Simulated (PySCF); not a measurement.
InMe2(S2COMe), C4H9InOS2.
Bonds: In1–C2, In1–C6, In1–S10, In1–S14, S10–C11, C11–O12, C11–S14, O12–C13. Hydrogens: H3, H4, H5 on C2; H7, H8, H9 on C6; H15, H16, H17 on C13.

Level of theory: PySCF 2.14.0, PBE0-D3(BJ)/def2-SVP geometry optimisation, gas phase, def2 core potentials past Kr.

**Question.** What internal coordinates does the optimisation give?

**Answer.** 
| bond | length (pm) |
| --- | --- |
| In1–C2, In1–C6 | 215.2 |
| In1–S10 | 262.2 |
| In1–S14 | 265.3 |
| C2–H3 and 5 like bonds | 109.9 |
| S10–C11, C11–S14 | 170.4 |
| C11–O12 | 131.5 |
| O12–C13 | 141.8 |
| C13–H15, C13–H16, C13–H17 | 109.9 |

Bonds in one row agree within 1 pm and their mean is given. A selection of angles:
| angle | degrees |
| --- | --- |
| C2–In1–C6 | 137.9 |
| C2–In1–S10 | 107.9 |
| C6–In1–S14 | 106.0 |
| S10–In1–S14 | 69.4 |
| In1–C2–H3 | 110.4 |
| In1–C2–H4 | 110.6 |
| H3–C2–H4 | 108.7 |
| In1–S10–C11 | 83.9 |
| S10–C11–O12 | 115.2 |
| S10–C11–S14 | 123.7 |
| O12–C11–S14 | 121.1 |
| C11–O12–C13 | 120.2 |
| O12–C13–H15 | 105.8 |
| O12–C13–H16 | 110.6 |
| H15–C13–H16 | 110.5 |
| H15–C13–H17 | 110.5 |

Dihedral angles: C2–In1–S10–C11 -102° (anticlinal); C2–In1–S14–C11 103° (anticlinal); In1–S10–C11–O12 180° (antiperiplanar); S10–C11–O12–C13 180° (antiperiplanar); S10–C11–S14–In1 0° (synperiplanar).

Of the pairs four or more bonds apart, S14···H16 is among the closest relative to their van der Waals radii: 2.83 Å, 94 % of the sum of Bondi's values. The 2 C–O bonds span 1.315 Å (C11–O12) to 1.418 Å (O12–C13), a spread of 0.103 Å. In1 (indium bonded to 2 C and 2 S) has angles from 69.4° to 137.9°. The In–S distances run from 2.622 Å (In1–S10) to 2.653 Å (In1–S14), a spread of 0.031 Å.

Whether it is a minimum is left open (no frequencies). One conformer, not necessarily the lowest.

Hardware: one thread of an AMD EPYC, shared host. Cost: 7.6 min wall, 0.76 GiB resident at most. That covers the optimisation of the geometry.
